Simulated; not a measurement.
The numbers below are computed, except where a source is named.
Kinetic energies: the exact non-interacting value of the Kohn-Sham orbitals and orbital-free approximations, in hartree. Species: Tc13+ [Ar] 3d10 4s2; Os3+ [Xe] 4f14 5d5; Es63+ [Kr]; Sr [Kr] 5s2. Code: a radial shooting solver on a logarithmic mesh with Libxc functionals. Model: non-relativistic Kohn-Sham, PBE, spin-polarised, spherical densities, point nucleus. Every spin shell is full or empty, so the densities are truly spherical. Functionals are evaluated on that one density, not self-consistently.

[
 {"functional": "exact", "Tc13+": "4148.29", "Os3+": "16288.5", "Es63+": "27219.2", "Sr": "3131.29"},
 {"functional": "Thomas-Fermi", "Tc13+": "3916.7", "Os3+": "15519", "Es63+": "25865", "Sr": "2950.9"},
 {"functional": "TF + vW/9", "Tc13+": "4121.8", "Os3+": "16172", "Es63+": "27000", "Sr": "3109.3"},
 {"functional": "LC94", "Tc13+": "4152.8", "Os3+": "16287", "Es63+": "27194", "Sr": "3133.1"},
 {"functional": "revAPBEK", "Tc13+": "4163.9", "Os3+": "16315", "Es63+": "27243", "Sr": "3141.9"},
 {"functional": "Thakkar", "Tc13+": "4129.1", "Os3+": "16160", "Es63+": "26992", "Sr": "3116.2"},
 {"functional": "Pearson", "Tc13+": "4108.0", "Os3+": "16145", "Es63+": "26946", "Sr": "3099.3"},
 {"functional": "LKT", "Tc13+": "5015.2", "Os3+": "18930", "Es63+": "31829", "Sr": "3799.4"},
 {"functional": "PG1", "Tc13+": "4833.3", "Os3+": "18348", "Es63+": "30822", "Sr": "3658.6"},
 {"functional": "Ernzerhof", "Tc13+": "4135.5", "Os3+": "16207", "Es63+": "27070", "Sr": "3119.6"}
]

Cost: 4 timed runs behind this took 0.12 to 0.21 s of wall time each, on one thread (processor not recorded).
